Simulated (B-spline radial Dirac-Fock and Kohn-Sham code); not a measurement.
**3d3/2 emission of Bh²⁺**

System: Bh²⁺, 1s2 2s2 2p6 3s2 3p6 3d10 4s2 4p6 4d10 4f14 5s2 5p6 5d10 5f14 6s2 6p6 6d4 7s1 (predicted ground configuration).

The computed values come from a B-spline atomic structure program: independent-particle radiative and Coulomb Auger rates from relativistic LDA hole-state orbitals, with Dirac-Fock energies.

| line | multipole | energy (eV) | width (meV) | share (%) |
| --- | --- | --- | --- | --- |
| M4-N2 | E1 | 3485.9 | 19.8 | 4.00 |
| M4-N3 | E1 | 4047.9 | 1.36 | 0.275 |
| M4-N6 | E1 | 4967.9 | 408 | 82.3 |
| M4-O2 | E1 | 5262.2 | 5.07 | 1.02 |
| M4-O3 | E1 | 5414.0 | 0.355 | 0.0715 |
| M4-P2 | E1 | 5727.0 | 0.988 | 0.199 |
| M4-O6 | E1 | 5755.8 | 60.0 | 12.1 |

The listed lines hold 99.9 % of the radiative rate. The radiative width is 0.496 eV in the length form and 0.500 eV in the velocity form; the two differ because the transition energies are not eigenvalue differences of the potential that gave the orbitals.
